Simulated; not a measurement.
Reactions of C2H7N (`CCN`).

Gas-phase electronic energies from the program, PBE0-D4/def2-TZVP geometries. CBS: MP2 limit from def2 TZ/QZ plus the TZ coupled-cluster correction, frozen cores. This one scheme is used for every species. DFT in def2-TZVPP. For Ge outer-core shells are correlated without core-valence functions, which leaves a few kJ/mol of doubt a bond. Scalar relativity is left out up to krypton. One conformer a species, not always the lowest.

```json
{"reaction": "`CCN` + `[OH][GeH3]` → `NC[O][GeH3]` + CH₄", "CCSD(T)/CBS(def2) (eV)": "?"}
{"reaction": "`CCN` + `[AlH2][SH]` → `C[S][AlH2]` + CH₃NH₂", "CCSD(T)/CBS(def2) (eV)": "0.28"}
{"reaction": "`CCN` + `NBO` → `NBOCN` + CH₄", "CCSD(T)/CBS(def2) (eV)": "0.26"}
{"reaction": "`CCN` + `[AlH2][SiH3]` → `C[CH2][AlH][SiH3]` + NH₃", "CCSD(T)/CBS(def2) (eV)": "?"}
{"reaction": "`CCN` + `[NH2][GeH3]` → `CC[NH][GeH3]` + NH₃", "CCSD(T)/CBS(def2) (eV)": "-0.06"}
{"reaction": "`CCN` + `N[SiH](S)Cl` → `CN[SiH](S)Cl` + CH₃NH₂", "CCSD(T)/CBS(def2) (eV)": "0.47"}
```

Fill in the missing values. (Best estimate.)

The program gave: `CCN` + `[OH][GeH3]` → `NC[O][GeH3]` + CH₄: +0.11 eV; `CCN` + `[AlH2][SiH3]` → `C[CH2][AlH][SiH3]` + NH₃: -0.67 eV.

Largest T1 diagnostic: 0.012, for `[AlH2][SiH3]`.

Wall times of runs on species here: PBE0-D4/def2-TZVP vibrational analysis (13 runs), 1.7 s to 2.2 min each. They ran on 2 to 4 threads of various AMD EPYC, Arm Neoverse and Intel Xeon processors (where recorded), plus one NVIDIA H100 GPU for one of the runs. Some shared hosts and GPUs; development build.
